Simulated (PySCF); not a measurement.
Match the calculated data to a structure.

All candidates are C6H9FSi.

| technique | computed result |
| --- | --- |
| UV, strongest line | among the 8 lowest singlet transitions: S3 at 6.42 eV (193 nm, f = 0.147) [TDDFT B3LYP/def2-SVPD] |
| Triplet | lowest triplet excitation (Tamm–Dancoff): 5.20 eV [TDA B3LYP/def2-SVPD] |
| UV, first state | lowest singlet excitation: 5.66 eV (219 nm, f = 0.005) [TDDFT B3LYP/def2-SVPD] |
| Polarisability | 94.2 au [B3LYP/def2-SVPD] |
| NMR, other nuclei | isotropic shieldings of nuclei other than C and H, by class: 431 (1 F), 389 (1 Si) ppm [GIAO PBE0/pcSseg-1] |
| 13C NMR | chemical shifts (computed TMS as zero) by class: 94.3 (1 C), 74.7 (1 C), 28.6 (1 C), 25.3 (1 C), 23.5 (1 C), 8.4 (1 C) ppm [GIAO PBE0/pcSseg-1] |
| Rotational structure | rotational constants A, B, C: 2.452, 1.190, 0.923 GHz [GFN2-xTB] |

Gas-phase values; electronic properties from PySCF, density fitting. Levels stand in brackets. One conformer (not necessarily the lowest) at the GFN2-xTB geometry, without solvent, vibrations or thermal averaging. Each NMR value is the plain mean over a class of atoms that symmetry, rotation or inversion makes alike.

Question: Which candidate is it?
A. `FCC#CC1C[SiH2]C1`
B. `C#C[Si@@H]1CCC[C@@H]1F`
C. `C#C[C@@H](C)[C@H]1C[Si@@H]1F`
D. `C#C[C@@]1(F)CC[SiH2]C1`
E. `C#C[C@@H](C)[C@@H]1C[Si@@H]1F`

Answer: E. It is `C#C[C@@H](C)[C@@H]1C[Si@@H]1F`. Numbering: `[CH:1]#[C:2][C@@H:3]([CH3:4])[C@@H:5]1[CH2:6][Si@@H:7]1[F:8]`. Its formula, C6H9FSi, gives 3 degrees of unsaturation: 1 ring and 2 π bonds in the structure found. 6 carbons fall into 6 classes; from least to most shielded: alkyne carbon [C2] (94.3 ppm), terminal alkyne carbon [C1] (74.7 ppm), propargylic carbon [C3] (28.6 ppm), ring sp3 carbon bound to silicon [C5] (25.3 ppm), methyl carbon [C4] (23.5 ppm), ring sp3 carbon bound to silicon [C6] (8.4 ppm). The other shieldings belong to: 431 ppm, silicon-bound fluorine [F8]; 389 ppm, fluorine-bound silicon [Si7]. The optimised geometry has point group C1 and is an asymmetric top.

The others, at the same levels:
- `FCC#CC1C[SiH2]C1` fails: it has 5 carbon classes against 6; its computed 13C shifts are 105.5 (1 C), 83.9 (1 C), 74.1 (1 C), 24.6 (1 C), 19.9 (2 C) ppm, strongest line among the 8 lowest singlet transitions is S5 at 6.74 eV (184 nm, f = 0.308) (against S3 at 6.42 eV) and static isotropic polarisability is 99.3 au (against 94.2 au).
- `C#C[C@@]1(F)CC[SiH2]C1` fails: its computed 13C shifts are 96.4 (1 C), 89.0 (1 C), 82.3 (1 C), 44.9 (1 C), 27.0 (1 C), 7.2 (1 C) ppm, lowest singlet excitation is 6.24 eV (199 nm, f = 0.001) (against 5.66 eV) and lowest triplet excitation (Tamm–Dancoff) is 5.40 eV (against 5.20 eV).
- `C#C[Si@@H]1CCC[C@@H]1F` fails: its computed 13C shifts are 106.7 (1 C), 90.8 (1 C), 84.9 (1 C), 41.8 (1 C), 28.2 (1 C), 14.8 (1 C) ppm and smallest rotational constant is 1.104 GHz (against 0.923 GHz).
- `C#C[C@@H](C)[C@H]1C[Si@@H]1F` fails: its computed strongest line among the 8 lowest singlet transitions is S2 at 6.17 eV (201 nm, f = 0.084) (against S3 at 6.42 eV), rotational constant A is 3.614 GHz (against 2.452 GHz) and smallest rotational constant is 0.786 GHz (against 0.923 GHz).

Each candidate is one conformer, not necessarily the lowest. The conformers computed, where there is a choice (atom-mapped SMILES and torsion angles):
- `[CH:1]#[C:2][C@@H:3]([CH3:4])[C@@H:5]1[CH2:6][Si@@H:7]1[F:8]`: C2–C3–C5–C6 162°
- `[CH:1]#[C:2][C@@H:3]([CH3:4])[C@H:5]1[CH2:6][Si@@H:7]1[F:8]`: C2–C3–C5–C6 78°

The conformers of `C#C[C@@]1(F)CC[SiH2]C1` and `C#C[Si@@H]1CCC[C@@H]1F` aren't listed.

Wall time of the runs with 17 atoms in the input: PBE0/pcSseg-1 NMR shielding (4 runs), 35 s to 2 min each; TDDFT B3LYP/def2-SVPD (4 runs), 77 s to 2.3 min each; TDDFT PBE0/def2-SVPD, 95 s. They ran on one thread of various Arm Neoverse and Intel Xeon processors (where recorded). Each time covers all that its run computed. Some hosts were shared, so the times are rough.
